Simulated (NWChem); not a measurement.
|  | SMILES | formula | geometry optimised at |
|---|---|---|---|
| A | [SH][Be][F] | BeHSF | B3LYP/6-31G* (spherical d) |
| B | [SiH3][Mg][SiH3] | MgSi2H6 | PBE-D3(BJ)/def2-SVP |
| C | C[CH](C)[Be][NH2] | C3H9BeN | B3LYP/6-31G* (spherical d) |
| D | NB(F)C=C | C2H5BFN | B3LYP/6-31G* (spherical d) |

**Question.** Rank by dipole moment, lowest first, as NWChem gives it at HCTH/407/6-31G*. Flexible species stand in one conformer each, which need not be the lowest.

**Answer.** B (0.00 D), A (0.98 D), C (1.45 D), D (2.15 D)
